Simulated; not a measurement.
Values are calculated unless marked as measured or tabulated.
Species: neutral radium. Configuration: [Rn] 7s2. Level of theory: scalar-relativistic Kohn-Sham, PBE, spin-unpolarised, spherical densities, finite nucleus; Fermi nuclear charge, rms radius 5.7211 fm (a radial shooting solver on a logarithmic mesh with Libxc functionals).

Local quantities along the radius. ELF = 1/(1 + alpha^2) is the electron localisation function; alpha = (tau - tau_W)/tau_unif compares the Pauli kinetic energy density with that of the uniform gas; s = |grad rho|/(2 (3 pi^2)^(1/3) rho^(4/3)) is the reduced gradient. tau is taken from the large components.

| r (bohr) | ELF | alpha | s |
|---|---|---|---|
| 0.0006673 | 1.000 | 0.01916 | 1.146 |
| 0.0007831 | 1.000 | 0.01999 | 1.049 |
| 0.0009264 | 1.000 | 0.02107 | 0.9602 |
| 0.001087 | 1.000 | 0.02236 | 0.8881 |
| 0.001276 | 0.999 | 0.02395 | 0.8266 |
| 0.001497 | 0.999 | 0.02595 | 0.7749 |
| 0.001771 | 0.999 | 0.02863 | 0.7302 |
| 0.002078 | 0.999 | 0.03190 | 0.6961 |
| 0.002439 | 0.999 | 0.03615 | 0.6697 |
| 0.002862 | 0.998 | 0.04175 | 0.6504 |
| 0.003386 | 0.998 | 0.04972 | 0.6378 |
| 0.003973 | 0.996 | 0.06024 | 0.6327 |
| 0.004662 | 0.994 | 0.07507 | 0.6345 |
| 0.005471 | 0.991 | 0.09656 | 0.6430 |
| 0.006472 | 0.983 | 0.1306 | 0.6590 |
| 0.007595 | 0.968 | 0.1809 | 0.6802 |
| 0.008913 | 0.937 | 0.2601 | 0.7052 |
| 0.01046 | 0.870 | 0.3860 | 0.7288 |
| 0.01237 | 0.739 | 0.5941 | 0.7406 |
| 0.01452 | 0.565 | 0.8777 | 0.7210 |
| 0.01704 | 0.411 | 1.197 | 0.6507 |
| 0.02 | 0.338 | 1.399 | 0.5283 |
| 0.02347 | 0.359 | 1.336 | 0.3933 |
| 0.02776 | 0.472 | 1.057 | 0.3003 |
| 0.03257 | 0.615 | 0.7911 | 0.2818 |
| 0.03823 | 0.716 | 0.6299 | 0.3162 |
| 0.04486 | 0.742 | 0.5895 | 0.3789 |
| 0.05307 | 0.677 | 0.6914 | 0.4477 |
| 0.06227 | 0.523 | 0.9559 | 0.4754 |
| 0.07308 | 0.376 | 1.288 | 0.4128 |
| 0.08576 | 0.365 | 1.319 | 0.2796 |
| 0.1014 | 0.510 | 0.9798 | 0.2046 |
| 0.119 | 0.665 | 0.7103 | 0.2456 |
| 0.1397 | 0.706 | 0.6447 | 0.3483 |
| 0.1639 | 0.592 | 0.8308 | 0.4528 |
| 0.1939 | 0.356 | 1.344 | 0.4408 |
| 0.2276 | 0.312 | 1.484 | 0.2494 |
| 0.2671 | 0.507 | 0.9868 | 0.1516 |
| 0.3134 | 0.687 | 0.6746 | 0.2261 |
| 0.3708 | 0.706 | 0.6449 | 0.3723 |
| 0.4351 | 0.573 | 0.8635 | 0.5134 |
| 0.5106 | 0.366 | 1.317 | 0.5512 |
| 0.5992 | 0.335 | 1.410 | 0.4121 |
| 0.7031 | 0.524 | 0.9533 | 0.3348 |
| 0.8318 | 0.658 | 0.7205 | 0.4216 |
| 0.9761 | 0.597 | 0.8217 | 0.5567 |
| 1.145 | 0.438 | 1.133 | 0.6444 |
| 1.344 | 0.363 | 1.325 | 0.6162 |
| 1.59 | 0.473 | 1.055 | 0.5665 |
| 1.866 | 0.635 | 0.7575 | 0.6371 |
| 2.19 | 0.663 | 0.7122 | 0.8157 |
| 2.57 | 0.507 | 0.9865 | 1.040 |
| 3.04 | 0.264 | 1.668 | 1.187 |
| 3.567 | 0.195 | 2.030 | 1.106 |
| 4.186 | 0.353 | 1.355 | 1.005 |
| 4.912 | 0.739 | 0.5943 | 1.160 |
| 5.811 | 0.954 | 0.2196 | 1.636 |
| 6.819 | 0.993 | 0.08575 | 2.414 |
| 8.003 | 0.999 | 0.03341 | 3.732 |
| 9.391 | 1.000 | 0.01261 | 6.228 |
| 11.11 | 1.000 | 0.004340 | 11.80 |
| 13.04 | 1.000 | 0.001470 | 24.07 |

On this mesh the ELF has minima near r = 0.020, 0.086, 0.23, 0.60, 1.3, 3.6 bohr, which separate the shells, and maxima near 0.045 (0.74), 0.14 (0.71), 0.37 (0.71), 0.83 (0.66), 2.2 (0.66).

Cost: the run behind this took 0.18 s on one thread of Arm Neoverse V1. The host was shared with other jobs, which can slow a run.
